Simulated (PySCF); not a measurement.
## Core levels of 1,1-dibromoethene (SMILES C=C(Br)Br)

Geometry:
```json
{"atom": "C1", "x (Å)": "-0.703", "y (Å)": "-0.311", "z (Å)": "0.265"}
{"atom": "C2", "x (Å)": "0.448", "y (Å)": "0.189", "z (Å)": "-0.180"}
{"atom": "Br3", "x (Å)": "1.277", "y (Å)": "1.675", "z (Å)": "0.618"}
{"atom": "Br4", "x (Å)": "1.360", "y (Å)": "-0.540", "z (Å)": "-1.653"}
{"atom": "H5", "x (Å)": "-1.205", "y (Å)": "0.139", "z (Å)": "1.123"}
{"atom": "H6", "x (Å)": "-1.155", "y (Å)": "-1.177", "z (Å)": "-0.223"}
```

Level of theory for the core levels: PBE0/pcJ-2 (dyall-v3z on Br), gas phase, Gaussian nuclear model, PBE0-D3(BJ)/def2-SVP geometry (PySCF 2.14 with density-fitted X2C routines).

Spinor energies are not binding energies: they lack relaxation and carry the functional's self-interaction error, while the splittings of deep shells compare well with spectra.

(1) List the spinor energies −ε of Br3 between 25 eV and 9 keV with their spin–orbit splittings (two-component X2C with spin–orbit coupling (screened-nuclear two-electron part)).

(2) What binding energies does ΔSCF with one localised hole give?

## Answers

(1) 
```csv
shell,−ε (eV),splitting (eV)
2s,1754.6,
2p1/2,1578.2,47.41
2p3/2,1530.8,
3s,247.58,
3p1/2,185.88,6.95
3p3/2,178.93,
3d3/2,71.95,1.09
3d5/2,70.86,
```

(2) 
| atom | line | binding energy (eV) | −ε less binding energy (eV) | partner line (eV) |
| --- | --- | --- | --- | --- |
| Br3 | 3d5/2 | 76.25 | -5.39 | 3d3/2 77.34 |

−ε falls short of the binding energy where the functional's self-interaction lifts the orbital by more than relaxation lowers the ion. The partner line adds the orbital splitting. Absolute values are off by a few eV, shifts between compounds are better.

The PySCF run behind this (6 atoms in its input) took 2.8 min on one thread of Intel Xeon 6975P-C, with a peak memory of 1.9 GiB. The host was shared with other jobs.
